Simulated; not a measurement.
Values are calculated unless marked as measured or tabulated.
All-electron atom: neutral uranium in [Rn] 5f3 6d1 7s2. Code: a radial shooting solver on a logarithmic mesh with Libxc functionals. Model: Dirac Kohn-Sham, PBE, spin-unpolarised, spherical densities, point nucleus; open shells are shared between the two j in proportion to 2j + 1; speed of light set to 411.108 atomic units (3 times the physical value, a model run).

Spin-orbit splittings of the eigenvalues, e(l+1/2) - e(l-1/2), with zeta = 2 splitting/(2l+1) and mean radii in bohr:

| shell | occ. | splitting (eV) | zeta (eV) | <r> j=l-1/2 | <r> j=l+1/2 |
|---|---|---|---|---|---|
| 2p | 6 | 315.6 | 210.4 | 0.05677 | 0.05778 |
| 3p | 6 | 71.43 | 47.62 | 0.1600 | 0.1618 |
| 3d | 10 | 19.32 | 7.727 | 0.1401 | 0.1407 |
| 4p | 6 | 18.40 | 12.26 | 0.3605 | 0.3640 |
| 4d | 10 | 4.529 | 1.812 | 0.3603 | 0.3615 |
| 4f | 14 | 1.294 | 0.3697 | 0.3489 | 0.3495 |
| 5p | 6 | 4.349 | 2.899 | 0.7798 | 0.7873 |
| 5d | 10 | 0.8806 | 0.3522 | 0.8779 | 0.8808 |
| 5f | 3 | 0.1172 | 0.03349 | 1.319 | 1.323 |
| 6p | 6 | 0.6924 | 0.4616 | 1.876 | 1.899 |
| 6d | 1 | 0.06476 | 0.02590 | 2.987 | 3.006 |
| 7p | 0 | 0.04683 | 0.03122 | 6.024 | 6.102 |

The run behind this took 0.2 s of wall time on one thread (processor not recorded).
